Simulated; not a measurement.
Two isomers of C2H6GeO: A = `C=[CH][GeH2][OH]`, B = `[CH2]1O[CH2][GeH2]1`.

Program: an electronic-structure code. Geometries: PBE0-D4/def2-TZVP. ΔE: electronic, gas phase. CBS: MP2 limit from def2 TZ/QZ plus the TZ coupled-cluster correction, frozen cores. Functionals use def2-TZVPP. B3LYP here is the variant with VWN-RPA as its local correlation; programs differ in this. For Ge outer-core shells are correlated without core-valence functions, which leaves a few kJ/mol of doubt a bond. Scalar relativity is left out up to krypton. Each species was taken in one conformer, which may not be the lowest.

A:

```xyz
10

C    -1.5181   -0.4739    0.4774
C    -0.9034    0.4734   -0.2206
Ge    0.9975    0.3942   -0.5907
O     1.6972   -0.9574    0.3425
H    -2.5825   -0.4322    0.6916
H    -0.9796   -1.3365    0.8597
H    -1.4769    1.3199   -0.5924
H     1.6858    1.7172   -0.1899
H     1.3044    0.0468   -2.0539
H     1.7756   -0.7514    1.2762
```

B:

Z-matrix (Å, degrees):
```
C
Ge 1 1.980
O 1 1.432 2 91.5
H 1 1.094 2 116.4 3 -114.6
H 1 1.094 2 116.4 3 114.6
C 2 1.980 1 70.7 3 -0.1
H 2 1.539 1 118.1 3 112.2
H 2 1.539 1 118.1 3 -112.4
H 6 1.094 2 116.4 1 114.6
H 6 1.094 2 116.4 1 -114.5
```

(1) Which is lower in electronic energy at CCSD(T)/CBS, and by how much? (Estimate.)

(2) Give E(B) − E(A) in kJ/mol with r2SCAN-D4, HF/def2-TZVPP, MP2/def2-TZVPP, B2PLYP, B3LYP, CCSD/def2-TZVPP, ωB97M-V. (Estimate.)

Largest T1 diagnostic: 0.012.

Answers

(1) The calculation gave: A, by 151.0 kJ/mol.

(2) The program gave: r2SCAN-D4 141.3, HF/def2-TZVPP 174.8, MP2/def2-TZVPP 153.9, B2PLYP 153.2, B3LYP 149.0, CCSD/def2-TZVPP 153.2, ωB97M-V 142.3. None reverses the order clearly.

In def2-TZVPP, CCSD(T) changes the Hartree–Fock value by −22.9 kJ/mol (the triples alone add −1.3 kJ/mol) and MP2 changes it by −20.8 kJ/mol.

Wall-clock times of runs on species here (10 atoms): PBE0-D4/def2-TZVPP single point (2 runs), 2.3 to 2.4 s each; r2SCAN-D4/def2-TZVPP single point (2 runs), 3.7 to 4.4 s each; wB97M-V/def2-TZVPP single point (2 runs), 8.5 to 10 s each; PBE0-D4/def2-TZVP relaxation (2 runs), 21 to 42 s each; CCSD(T)/def2-TZVPP single point (2 runs), 1.8 to 2.1 min each. They ran on 4 threads of Arm Neoverse V1 or Arm Neoverse V2. The hosts were shared, and the program was a development build.
